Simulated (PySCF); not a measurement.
Isomers of C5H7BCl2, mass 148.002 u with the commonest isotopes. Method used: PBE0-D3(BJ)/def2-SVP geometry optimisation, gas phase (PySCF). One conformer each, none proved a minimum here; rigid rotors.

Question: Order these by rotational constant C, largest first.
A. `ClB(Cl)C=C1CCC1`
B. `[CH2:1]=[C:2]1[CH2:3][CH:4]([B:5]([Cl:6])[Cl:7])[CH2:8]1` with C3–C4–B5–Cl6 151°
C. `[CH2:1]=[C:2]([CH3:3])/[CH:4]=[CH:5]/[B:6]([Cl:7])[Cl:8]` with C1–C2–C4–C5 180°

Answer: B (648.8 MHz), A (592.7 MHz), C (510.1 MHz).

Question: Order these by radius of gyration √(Σ m r²/M), smallest first.
A. `ClB(Cl)C=C1CCC1`
B. `[CH2:1]=[C:2]1[CH2:3][CH:4]([B:5]([Cl:6])[Cl:7])[CH2:8]1` with C3–C4–B5–Cl6 151°
C. `[CH2:1]=[C:2]([CH3:3])/[CH:4]=[CH:5]/[B:6]([Cl:7])[Cl:8]` with C1–C2–C4–C5 180°

Answer: B (2.326 Å), A (2.407 Å), C (2.589 Å).

Question: Order these by rotational constant B, smallest first.
A. `[CH2:1]=[C:2]1[CH2:3][CH:4]([B:5]([Cl:6])[Cl:7])[CH2:8]1` with C3–C4–B5–Cl6 151°
B. `[CH2:1]=[C:2]([CH3:3])/[CH:4]=[CH:5]/[B:6]([Cl:7])[Cl:8]` with C1–C2–C4–C5 180°
C. `C1(=CB(Cl)Cl)CCC1`

Answer: B (646.3 MHz), C (744.5 MHz), A (841.8 MHz).

```
            SMILES  point group  Ia (u·Å²)  Ib (u·Å²)  Ic (u·Å²)      κ  μa (D)  μb (D)  μc (D)
 C=C1CC(B(Cl)Cl)C1      near Cs     222.56     600.39     778.99  -0.76    0.88    0.07    0.68
C=C(/C=C/C)B(Cl)Cl           C1     249.54     593.84     777.51  -0.71    1.44    0.85    0.05
C=C(C)/C=C/B(Cl)Cl           Cs     211.89     781.96     990.69  -0.85    2.95    0.31    0.00
   ClB(Cl)C=C1CCC1           Cs     183.40     678.79     852.66  -0.86    2.97    0.51    0.00
```

Timing: 4 timed runs behind this (PBE0-D3(BJ)/def2-SVP geometry optimisation; inputs of 15 atoms) needed 56 s to 2.8 min of wall time each, on one thread of Arm Neoverse V1 (where recorded). Some hosts were shared with other jobs, which can slow a run.
